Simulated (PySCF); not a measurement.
Input for PySCF:
```python
from pyscf import gto, scf, dft

mol = gto.Mole()
mol.atom = '''
    N    -0.002148    0.000375    1.319852
    C     0.002278   -0.000398   -1.399618
    C     0.014711    1.134855    0.662254
    C    -0.016868   -1.134478    0.662848
    C    -0.015410   -1.193668   -0.735457
    C     0.017805    1.193250   -0.736081
    H     0.026340    2.039951    1.254501
    H    -0.030425   -2.039237    1.255568
    H    -0.027889   -2.149059   -1.235791
    H     0.031913    2.148356   -1.236915
'''
mol.basis = '3-21g'
mol.charge = 0
mol.spin = 1
mol.verbose = 4
mol.build()

mf = dft.UKS(mol)
mf.xc = 'tpss'
mf.kernel()
```

Q: What does this run give for the total energy, number of basis functions, nuclear repulsion energy, HOMO energy, dipole moment, Mulliken (on the basis functions themselves) charges in atom order?

A: 
The total energy is -246.269618 Ha and the number of basis functions is 62. The nuclear repulsion energy is 198.9004 Eh and the HOMO energy comes out as -5.21 eV. The dipole moment is 0.81 D and the Mulliken (on the basis functions themselves) charges in atom order comes out as N1 -0.54, C2 0.09, C3 0.08, C4 0.08, C5 -0.32, C6 -0.32, H7 0.24, H8 0.24, H9 0.23, H10 0.23.

These values belong to the state on which the SCF converged, which isn't shown to be the lowest.
